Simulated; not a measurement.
C$_{5}$H$_{5}$, charge +1, singlet, geometry from GFN2-xTB (a state made from the parent by changing its charge); the program with PBE/STO-3G.

Input for the program:
Input:
```yaml
crystal:
  periodic: [false, false, false]
  atoms:
    - {symbol: C, position_ang: [0.50074537, 0.81819175, -0.32988210]}
    - {symbol: C, position_ang: [-0.70586189, 1.17009358, -0.08873302]}
    - {symbol: C, position_ang: [-1.00965129, -0.27913191, 0.33848979]}
    - {symbol: C, position_ang: [0.26297918, -1.10749204, 0.19311027]}
    - {symbol: C, position_ang: [1.27133515, -0.33588026, -0.26240290]}
    - {symbol: H, position_ang: [-1.35970528, 2.01262902, -0.11341136]}
    - {symbol: H, position_ang: [-1.34874892, -0.27046700, 1.37881688]}
    - {symbol: H, position_ang: [-1.80242205, -0.67186881, -0.30541626]}
    - {symbol: H, position_ang: [0.29282264, -2.15544713, 0.43482971]}
    - {symbol: H, position_ang: [2.30077447, -0.50953277, -0.49831117]}
basis:
  gaussian:
    orbitals: STO-3G
hamiltonian:
  xc: pbe
total_charge: 1
accuracy: high
```

Output, abridged:

```
Functional definition: PBE
651 factors; integrals over basis functions are off by at most 3.4e-9 eV
mean field evaluation 1: about -5183.8672 eV, gradient 1.5e1 eV
mean field evaluation 2: about -5181.5636 eV, gradient 3.2e1 eV
mean field evaluation 4: about -5184.5193 eV, gradient 1.5e0 eV
mean field evaluation 8: about -5184.3521 eV, gradient 2.1e-1 eV
mean field evaluation 16: about -5184.3524 eV, gradient 1.6e-6 eV
mean field -5184.35237704 eV, -190.5214357760 hartree, gradient 7.6e-8 eV, S^2 0.000000; 0 other end points of the search recorded, 0 dependent functions left out
reference -5184.35237953 eV, -190.5214358676 hartree; 17, 17 occupied and 13, 13 virtual orbitals, 651 factors
Total energy: -5184.35237953 eV, -190.5214358676 hartree
```
